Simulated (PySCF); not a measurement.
MP2, SCS-MP2 and SOS-MP2 from spin components

System: H$_{6}$NSi$_{2}$, charge -1, singlet, geometry from GFN2-xTB (a state made from the parent by changing its charge). Level: PySCF with MP2/aug-cc-pVDZ. Sums are taken with unrounded values, so a last digit can differ.

Input for PySCF:
```python
from pyscf import gto, scf, mp

mol = gto.Mole()
mol.atom = '''
    Si    1.53872972   -0.17008738    0.14129565
    N    -0.00530870   -0.21121775   -0.48263401
    Si   -1.53718298    0.23162761   -0.00067579
    H     2.46243016   -0.79758725   -0.84774160
    H     2.15455510    1.17085418    0.42492923
    H     1.81545618   -0.90256635    1.42366662
    H    -2.13681352   -0.46496800    1.18802558
    H    -2.48402404   -0.06157075   -1.11544034
    H    -1.79609733    1.67279906    0.33632047
'''
mol.basis = 'aug-cc-pvdz'
mol.charge = -1
mol.verbose = 3
mol.build()

mf = scf.RHF(mol)
mf.kernel()

pt = mp.MP2(mf)
pt.kernel()
print('E(MP2) = %.10f' % pt.e_tot)
```

It gave an SCF energy of -635.833492 Eh, a same-spin correlation energy of -0.093374 Eh and an opposite-spin one of -0.348231 Eh.

**Question.** Work out the MP2, SCS-MP2 (6/5 and 1/3) and SOS-MP2 (1.3 and 0) correlation and total energies.

**Answer.** MP2: -0.348231 + (-0.093374) = -0.441605 Eh, total -636.275097 Eh, as the program printed. SCS-MP2: 1.2 × (-0.348231) + (-0.093374)/3 = -0.449002 Eh, total -636.282494 Eh. SOS-MP2: 1.3 × (-0.348231) = -0.452700 Eh, total -636.286192 Eh. Opposite spins carry 79 % of the MP2 correlation; same-spin pairs are already kept apart by exchange.
